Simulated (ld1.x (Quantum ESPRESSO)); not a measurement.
# polonium: excitation energies, all-electron against ultrasoft

```
Element                 : Po
Generator               : ld1.x (Quantum ESPRESSO) 7.5
Type                    : ultrasoft
Functional              : PBE
Relativity              : scalar-relativistic
Frozen core             : [Xe] 4f14 5d10
Valence charge          : 6
Reference configuration : 6s1 6p5
Partial waves           : 6s (bound): rcut 1.25, rcutus 1.75 bohr; 6s channel at -0.15 Ry: rcut 1.25, rcutus 1.75 bohr; 6p (bound): rcut 1.35, rcutus 1.90 bohr; 6p channel at 2.05 Ry: rcut 1.35, rcutus 1.90 bohr; 6d channel at 0.4 Ry: rcut 1.85, rcutus 2.00 bohr; 6d channel at 2.75 Ry: rcut 1.85, rcutus 2.00 bohr
Local potential         : all-electron potential smoothed inside 1.45 bohr (lloc = -1)
Core correction         : a·sin(br)/r model core, default radius (core density twice the valence density)
Augmentation charge     : built from norm-conserving waves at rcut, not smoothed further
```

Energies are relative to the spin-unpolarised reference configuration 6s1 6p5; without spin polarisation the order of configurations can differ from experiment.

Its overlap operator is not positive definite in a basis up to 400 Ry (lowest eigenvalue d -1.24), so the file is unfit for use: the generalised eigenproblem breaks down once the basis is large enough, and its test numbers describe a broken file.

| valence configuration | charge | ΔE all-electron (eV) | error AE − PS (meV) |
| --- | --- | --- | --- |
| 6s2 6p4 | 0 | -11.456 | -3.6 |
| 6s2 6p3 | +1 | -2.247 | +15 |
| 6s2 6p2 | +2 | 14.748 | -0.5 |
| 6s2 6p3.5 | +0.5 | -7.770 | +6.7 |
| 6s2 6p1 | +3 | 40.257 | -114 |
| 6s2 6p4.3 | -0.3 | -12.841 | -9.0 |
| 6s2 6p0 | +4 | 74.855 | -404 |

Levels in the configuration 6s2 6p4:

```
level  all-electron (eV)  pseudo (eV)
   6s            -16.912      -16.874
   6p             -5.622       -5.599
```

Note: ghost states, extra bound levels that the all-electron valence spectrum of the same l lacks: s at -129.3 eV, p at -25.5 eV (d not tested). A true bound ghost makes a file unfit for plane-wave use.

Timing: the calculation behind this needed 2.1 s on one thread (processor not recorded).
